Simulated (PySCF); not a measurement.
C₆H₁₀N₂.
Cartesian coordinates in Å at the GFN2-xTB level; atoms count from 1:
```
atom  x, y, z in Å
C1    -2.718    0.425    0.145
C2    -1.597   -0.338   -0.549
C3    -0.225    0.087   -0.031
C4     0.900   -0.703   -0.709
C5     2.241   -0.235   -0.239
N6     3.026   -1.012    0.370
C7     2.556    1.139   -0.519
N8     2.882    2.221   -0.714
H9    -2.616    1.495   -0.023
H10   -3.686    0.108   -0.236
H11   -2.695    0.243    1.217
H12   -1.729   -1.409   -0.384
H13   -1.647   -0.158   -1.626
H14   -0.085    1.157   -0.213
H15   -0.178   -0.076    1.048
H16    0.837   -0.561   -1.792
H17    0.810   -1.767   -0.486
H18    3.915   -0.609    0.663
```

A PySCF run (density fitting, gas phase, GFN2-xTB geometry) gave HOMO -9.95 eV, LUMO -0.77 eV, dipole 2.16 D.

Problem. Which of these levels was it?
A. BLYP/6-31G-J
B. B97-D/pcSseg-1
C. PBE0/def2-SVPD
D. B97-D/def2-SVPD
E. BHandHLYP/6-31++G**

Solution. E. It is BHandHLYP/6-31++G**. All candidates on this geometry:

```tsv
level and settings	kind	basis functions	SCF cycles	E (Eh)	HOMO (eV)	LUMO (eV)	dipole (D)
BLYP/6-31G-J	GGA	136	16	-343.9452	-6.17	-2.39	1.83
B97-D/def2-SVPD	GGA	240	16	-343.6384	-6.88	-2.87	2.26
B97-D/pcSseg-1, grid level 1, fitting basis def2-qzvpp-jkfit	GGA	186	11	-343.8319	-6.85	-2.76	2.14
PBE0/def2-SVPD	global hybrid	240	14	-343.4833	-8.44	-1.95	2.24
BHandHLYP/6-31++G**, level shift 0.3 Eh	global hybrid	204	14	-343.9349	-9.95	-0.77	2.16
```

The nearest other candidate, by the summed differences of HOMO and LUMO, is PBE0/def2-SVPD: its HOMO differs by +1.51 eV and its LUMO by -1.18 eV. B97-D ran without the empirical dispersion term, which would shift the total energy alone. Cycle counts include a coarse-grid stage where the run had one. All basis functions are spherical, in the Pople sets too.

Wall-clock times with 18 atoms in the input: B97-D/pcSseg-1 NMR shielding, 25 s; BHandHLYP/6-31++G** NMR shielding, 31 s; BLYP/6-31G-J indirect spin-spin coupling, 32 s; TDDFT PBE0/def2-SVPD, 33 s; B97-D/def2-SVPD indirect spin-spin coupling, 53 s. They ran on one thread of AMD EPYC 7B13. This isn't a like-for-like benchmark. The hosts were shared with other jobs, which can slow a run.
